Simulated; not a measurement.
Consider the ligand exchange at the Si–C bond: `OC[SiH](O)F` + `N[Si](O)(F)F` → `O[SiH](F)N[Si](O)(F)F` + CH₃OH.

Calculated with an electronic-structure code (gas phase, PBE0-D4/def2-TZVP geometries, no zero-point term in ΔE). CCSD(T)/CBS is the MP2 limit (def2-TZVPP, def2-QZVPP) plus CCSD(T) − MP2 in def2-TZVPP, frozen cores. This one scheme is used for every species. DFT in def2-TZVPP. B3LYP here is the variant with VWN-RPA as its local correlation; programs differ in this. Each species was taken in one conformer, which may not be the lowest.

| level | ΔE (kJ/mol) |
| --- | --- |
| r2SCAN-D4 | -90.6 |
| ωB97X-V | -89.0 |
| ωB97M-V | -89.5 |
| r2SCAN | -89.4 |
| B3LYP | -87.0 |
| SCS-MP2/def2-TZVPP | -94.9 |
| HF/def2-QZVPP | -103.6 |
| MP2/def2-QZVPP | -94.8 |

Task: What does CCSD(T)/CBS give? (Best estimate.)

Result: The calculation gave: -92.4 kJ/mol. The listed levels differ from it by 1.8, 3.4, 2.9, 3.0, 5.4, -2.5, -11.2, -2.4 kJ/mol.

Largest T1 diagnostic among the species: 0.012.

In def2-TZVPP, CCSD(T) changes the Hartree–Fock value by +9.3 kJ/mol (the triples alone add +1.1 kJ/mol) and MP2 changes it by +7.6 kJ/mol. From PBE to PBE0 (25 % exact exchange), in def2-TZVPP and without D4, ΔE moves by −6.6 kJ/mol.

CCSD(T)/CBS has its own doubt, a few kJ/mol and more with outer-core shells, so smaller differences from it don't rank the levels.

Wall times of runs on species here (6 to 12 atoms): PBE0-D4/def2-TZVPP single point (4 runs), 1.2 to 3.8 s each on 2 to 4 threads, plus one NVIDIA H100 GPU for one of the runs; PBE0-D4/def2-TZVP vibrational analysis (3 runs), 29 s to 1.7 min each on 2 to 4 threads. They ran on AMD EPYC 7R13 or Arm Neoverse V1 (where recorded). Some hosts and some GPUs were shared with other jobs. The program was a development build.
